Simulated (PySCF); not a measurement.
Cl$_{2}$Sr (SMILES [Cl][Sr][Cl]), singlet, geometry from GFN2-xTB (such geometries of metal compounds can be far from the true shape) (all electrons, no relativity).

PySCF was given this input:
```python
from pyscf import gto, scf, dft

mol = gto.M(
    atom='''
Sr    0.291224   -0.610948    0.120886
Cl    1.080314    1.073658   -1.546550
Cl   -1.731286    0.291991    1.276334
''',
    basis='3-21g',
    charge=0,
    spin=0,
    verbose=5,
)

mf = dft.RKS(mol)
mf.xc = 'camb3lyp'
mf.kernel()
mf.analyze()
```

Question: What does this run give for the total energy, nuclear repulsion energy, dipole moment, number of basis functions, HOMO energy?

Answer: 
The total energy is -4035.1740 Eh and the nuclear repulsion energy is 311.3447 Eh. The dipole moment is 11.66 D and the number of basis functions comes out as 52. The HOMO energy comes out as -8.69 eV.
